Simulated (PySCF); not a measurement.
C10H10Co, neutral, multiplicity 2. Atoms are numbered in the order given.

```xyz
21

Co     0.0000     0.0000     0.0000
C      1.7210    -0.9656    -0.7206
C      1.7561     0.3711    -1.1622
C      1.6874     1.2004     0.0000
C      1.7561     0.3711     1.1622
C      1.7210    -0.9656     0.7206
H      1.7046    -1.8526    -1.3524
H      1.7412     0.7126    -2.1956
H      1.6610     2.2897     0.0000
H      1.7412     0.7126     2.1956
H      1.7046    -1.8526     1.3524
C     -1.7210     0.9656    -0.7206
C     -1.7561    -0.3711    -1.1622
C     -1.6874    -1.2004     0.0000
C     -1.7561    -0.3711     1.1622
C     -1.7210     0.9656     0.7206
H     -1.7046     1.8526    -1.3524
H     -1.7412    -0.7126    -2.1956
H     -1.6610    -2.2897     0.0000
H     -1.7412    -0.7126     2.1956
H     -1.7046     1.8526     1.3524
```
Charge 0, spin multiplicity 2.

Geometry: PBE0-D3(BJ)/def2-SVP. A frequency run showed that this geometry is not a minimum. The spin state was assumed, not searched. The isomer is the one that the SMILES or the coordinates give; other isomers of the formula were not compared.

Level of theory: PBE0-D3(BJ)/def2-SVP (PySCF 2.14.0).

Frequencies are harmonic and unscaled.

```json
[
 {"mode": "1", "ν (cm⁻¹)": "64i", "IR (km/mol)": "0.0", "moving atoms (share of kinetic energy)": "C 91 %, H 9 %"},
 {"mode": "2", "ν (cm⁻¹)": "37", "IR (km/mol)": "0.0", "moving atoms (share of kinetic energy)": "C 77 %, H 23 %"},
 {"mode": "3", "ν (cm⁻¹)": "140", "IR (km/mol)": "0.1", "moving atoms (share of kinetic energy)": "C 54 %, Co 30 %, H 16 %"},
 {"mode": "4", "ν (cm⁻¹)": "140", "IR (km/mol)": "0.2", "moving atoms (share of kinetic energy)": "C 61 %, Co 21 %, H 18 %"},
 {"mode": "5", "ν (cm⁻¹)": "263", "IR (km/mol)": "0.0", "moving atoms (share of kinetic energy)": "C 84 %, H 16 %"},
 {"mode": "6", "ν (cm⁻¹)": "269", "IR (km/mol)": "0.0", "moving atoms (share of kinetic energy)": "C 89 %, H 11 %"},
 {"mode": "7", "ν (cm⁻¹)": "337", "IR (km/mol)": "0.0", "moving atoms (share of kinetic energy)": "C 82 %, H 18 %"},
 {"mode": "8", "ν (cm⁻¹)": "339", "IR (km/mol)": "4.2", "moving atoms (share of kinetic energy)": "C 54 %, Co 38 %"},
 {"mode": "9", "ν (cm⁻¹)": "404", "IR (km/mol)": "6.7", "moving atoms (share of kinetic energy)": "Co 48 %, C 47 %"},
 {"mode": "10", "ν (cm⁻¹)": "418", "IR (km/mol)": "0.9", "moving atoms (share of kinetic energy)": "Co 66 %, C 27 %"},
 {"mode": "11", "ν (cm⁻¹)": "603", "IR (km/mol)": "2.4", "moving atoms (share of kinetic energy)": "C 81 %, H 19 %"},
 {"mode": "12", "ν (cm⁻¹)": "605", "IR (km/mol)": "0.4", "moving atoms (share of kinetic energy)": "C 81 %, H 19 %"},
 {"mode": "13", "ν (cm⁻¹)": "620", "IR (km/mol)": "0.0", "moving atoms (share of kinetic energy)": "C 81 %, H 19 %"},
 {"mode": "14", "ν (cm⁻¹)": "777", "IR (km/mol)": "0.0", "moving atoms (share of kinetic energy)": "H 81 %, C 19 %"},
 {"mode": "15", "ν (cm⁻¹)": "790", "IR (km/mol)": "0.0", "moving atoms (share of kinetic energy)": "C 85 %, H 15 %"},
 {"mode": "16", "ν (cm⁻¹)": "802", "IR (km/mol)": "129.1", "moving atoms (share of kinetic energy)": "H 86 %, C 13 %"},
 {"mode": "17", "ν (cm⁻¹)": "805", "IR (km/mol)": "2.7", "moving atoms (share of kinetic energy)": "H 79 %, C 21 %"},
 {"mode": "18", "ν (cm⁻¹)": "819", "IR (km/mol)": "0.0", "moving atoms (share of kinetic energy)": "H 87 %, C 13 %"},
 {"mode": "19", "ν (cm⁻¹)": "842", "IR (km/mol)": "0.2", "moving atoms (share of kinetic energy)": "C 86 %, H 14 %"},
 {"mode": "20", "ν (cm⁻¹)": "843", "IR (km/mol)": "17.7", "moving atoms (share of kinetic energy)": "C 85 %, H 15 %"},
 {"mode": "21", "ν (cm⁻¹)": "852", "IR (km/mol)": "0.0", "moving atoms (share of kinetic energy)": "C 71 %, H 29 %"},
 {"mode": "22", "ν (cm⁻¹)": "855", "IR (km/mol)": "0.0", "moving atoms (share of kinetic energy)": "H 66 %, C 34 %"},
 {"mode": "23", "ν (cm⁻¹)": "879", "IR (km/mol)": "2.8", "moving atoms (share of kinetic energy)": "H 80 %, C 19 %"},
 {"mode": "24", "ν (cm⁻¹)": "912", "IR (km/mol)": "0.0", "moving atoms (share of kinetic energy)": "H 86 %, C 14 %"},
 {"mode": "25", "ν (cm⁻¹)": "922", "IR (km/mol)": "0.5", "moving atoms (share of kinetic energy)": "H 80 %, C 20 %"},
 {"mode": "26", "ν (cm⁻¹)": "926", "IR (km/mol)": "0.0", "moving atoms (share of kinetic energy)": "H 80 %, C 20 %"},
 {"mode": "27", "ν (cm⁻¹)": "930", "IR (km/mol)": "4.1", "moving atoms (share of kinetic energy)": "H 80 %, C 20 %"},
 {"mode": "28", "ν (cm⁻¹)": "1010", "IR (km/mol)": "0.0", "moving atoms (share of kinetic energy)": "H 68 %, C 32 %"},
 {"mode": "29", "ν (cm⁻¹)": "1015", "IR (km/mol)": "26.4", "moving atoms (share of kinetic energy)": "H 68 %, C 32 %"},
 {"mode": "30", "ν (cm⁻¹)": "1034", "IR (km/mol)": "0.0", "moving atoms (share of kinetic energy)": "H 73 %, C 27 %"},
 {"mode": "31", "ν (cm⁻¹)": "1039", "IR (km/mol)": "35.1", "moving atoms (share of kinetic energy)": "H 73 %, C 27 %"},
 {"mode": "32", "ν (cm⁻¹)": "1050", "IR (km/mol)": "0.0", "moving atoms (share of kinetic energy)": "H 84 %, C 16 %"},
 {"mode": "33", "ν (cm⁻¹)": "1064", "IR (km/mol)": "4.0", "moving atoms (share of kinetic energy)": "H 85 %, C 15 %"},
 {"mode": "34", "ν (cm⁻¹)": "1065", "IR (km/mol)": "0.2", "moving atoms (share of kinetic energy)": "H 86 %, C 14 %"},
 {"mode": "35", "ν (cm⁻¹)": "1067", "IR (km/mol)": "0.0", "moving atoms (share of kinetic energy)": "H 82 %, C 18 %"},
 {"mode": "36", "ν (cm⁻¹)": "1160", "IR (km/mol)": "0.0", "moving atoms (share of kinetic energy)": "C 87 %, H 13 %"},
 {"mode": "37", "ν (cm⁻¹)": "1160", "IR (km/mol)": "9.9", "moving atoms (share of kinetic energy)": "C 88 %, H 12 %"},
 {"mode": "38", "ν (cm⁻¹)": "1270", "IR (km/mol)": "0.0", "moving atoms (share of kinetic energy)": "H 77 %, C 23 %"},
 {"mode": "39", "ν (cm⁻¹)": "1271", "IR (km/mol)": "0.0", "moving atoms (share of kinetic energy)": "H 77 %, C 23 %"},
 {"mode": "40", "ν (cm⁻¹)": "1373", "IR (km/mol)": "0.0", "moving atoms (share of kinetic energy)": "C 84 %, H 16 %"},
 {"mode": "41", "ν (cm⁻¹)": "1428", "IR (km/mol)": "1.6", "moving atoms (share of kinetic energy)": "C 89 %, H 11 %"},
 {"mode": "42", "ν (cm⁻¹)": "1428", "IR (km/mol)": "0.0", "moving atoms (share of kinetic energy)": "C 85 %, H 15 %"},
 {"mode": "43", "ν (cm⁻¹)": "1431", "IR (km/mol)": "19.5", "moving atoms (share of kinetic energy)": "C 83 %, H 17 %"},
 {"mode": "44", "ν (cm⁻¹)": "1463", "IR (km/mol)": "15.6", "moving atoms (share of kinetic energy)": "C 75 %, H 25 %"},
 {"mode": "45", "ν (cm⁻¹)": "1463", "IR (km/mol)": "0.0", "moving atoms (share of kinetic energy)": "C 74 %, H 26 %"},
 {"mode": "46", "ν (cm⁻¹)": "1496", "IR (km/mol)": "0.0", "moving atoms (share of kinetic energy)": "C 73 %, H 27 %"},
 {"mode": "47", "ν (cm⁻¹)": "1500", "IR (km/mol)": "1.0", "moving atoms (share of kinetic energy)": "C 74 %, H 26 %"},
 {"mode": "48", "ν (cm⁻¹)": "3254", "IR (km/mol)": "1.1", "moving atoms (share of kinetic energy)": "H 92 %, C 8 %"},
 {"mode": "49", "ν (cm⁻¹)": "3254", "IR (km/mol)": "0.0", "moving atoms (share of kinetic energy)": "H 92 %, C 8 %"},
 {"mode": "50", "ν (cm⁻¹)": "3254", "IR (km/mol)": "0.0", "moving atoms (share of kinetic energy)": "H 92 %, C 8 %"},
 {"mode": "51", "ν (cm⁻¹)": "3255", "IR (km/mol)": "0.6", "moving atoms (share of kinetic energy)": "H 92 %, C 8 %"},
 {"mode": "52", "ν (cm⁻¹)": "3267", "IR (km/mol)": "0.0", "moving atoms (share of kinetic energy)": "H 91 %, C 9 %"},
 {"mode": "53", "ν (cm⁻¹)": "3268", "IR (km/mol)": "3.2", "moving atoms (share of kinetic energy)": "H 91 %, C 9 %"},
 {"mode": "54", "ν (cm⁻¹)": "3275", "IR (km/mol)": "0.0", "moving atoms (share of kinetic energy)": "H 91 %, C 9 %"},
 {"mode": "55", "ν (cm⁻¹)": "3275", "IR (km/mol)": "1.2", "moving atoms (share of kinetic energy)": "H 91 %, C 9 %"},
 {"mode": "56", "ν (cm⁻¹)": "3283", "IR (km/mol)": "0.9", "moving atoms (share of kinetic energy)": "H 90 %, C 10 %"},
 {"mode": "57", "ν (cm⁻¹)": "3283", "IR (km/mol)": "0.0", "moving atoms (share of kinetic energy)": "H 90 %, C 10 %"}
]
```
